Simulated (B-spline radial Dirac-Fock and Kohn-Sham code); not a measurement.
**Core and valence levels of No⁷¹⁺**

System: nobelium as No⁷¹⁺, [Ar] 3d10 4s2 4p1; nuclear rms radius 5.8989 fm (A = 259).

Input file task.json (cfg lists n, l and occupation; rrms is the nuclear radius in fm):

```json
{"items": [{
  "Z": 102,
  "q": 71,
  "cfg": [[1, 0, 2], [2, 0, 2], [2, 1, 6], [3, 0, 2], [3, 1, 6], [3, 2, 10], [4, 0, 2], [4, 1, 1]],
  "A": 259,
  "rrms": 5.8989,
  "do": ["binding"]
}]}
```

Launch: `python xray_run.py task.json out`

The computed values come from a radial finite-basis atomic code: ΔSCF Dirac-Fock with Breit, self-energy and vacuum polarisation, finite nucleus, configuration average. The model has no electron correlation. Energies are counted from the vacuum level.

All terms are in eV, carry their sign (relaxation lowers the binding energy) and add up to the binding energy; ⟨r⟩ is the mean radius of the orbital in the initial state.

| subshell | −ε (Koopmans) | relaxation | Gaunt | retardation | QED | binding energy | ⟨r⟩ (bohr) |
| --- | --- | --- | --- | --- | --- | --- | --- |
| 1s | 155278.2 | -66.36 | -765.02 | 73.45 | -372.45 | 154147.8 | 0.012 |
| 2s | 34258.1 | -23.78 | -100.98 | 8.36 | -66.58 | 34075.2 | 0.048 |
| 2p1/2 | 33313.5 | -29.67 | -166.55 | 13.96 | -9.24 | 33122.0 | 0.038 |
| 2p3/2 | 26790.7 | -22.28 | -99.52 | 25.00 | -9.70 | 26684.2 | 0.050 |
| 3s | 12303.2 | -4.36 | -23.91 | 2.33 | -16.20 | 12261.0 | 0.123 |
| 3p1/2 | 11881.5 | -5.46 | -37.59 | 2.76 | -2.85 | 11838.3 | 0.115 |
| 3p3/2 | 10258.2 | -3.75 | -22.49 | 5.86 | -3.00 | 10234.9 | 0.134 |
| 3d3/2 | 9644.4 | -5.46 | -17.42 | 1.88 | 0.83 | 9624.2 | 0.115 |
| 3d5/2 | 9334.4 | -4.75 | -12.82 | 2.07 | 0.11 | 9319.0 | 0.120 |
| 4s | 6036.7 | -0.46 | -8.59 | 0.99 | -5.59 | 6023.0 | 0.244 |
| 4p | 5487.6 | -0.41 | -9.59 | 1.93 | -1.05 | 5478.5 | 0.265 |

For the deepest level, K (1s), the Breit terms make up -0.449 % of the binding energy, QED -0.242 % and orbital relaxation -0.043 %.

Spin-orbit splittings: 2p 6437.8 eV, 3p 1603.5 eV, 3d 305.2 eV.

Going to the tabulated ground configuration of the next ion removes an electron from N2,3 (4p), computed at 5478.5 eV. NIST lists 5850 ± 60 eV as the ionisation energy of this species (theoretical), +371.49 eV from the computed value. Where a p, d or f shell is open in either ion the computed value averages over both j values and all terms, while the table refers to the lowest levels; that difference holds spin-orbit splitting (largest in heavy or highly charged ions), term energies where several electrons share open shells, and correlation, and it can reach 10 % or more.
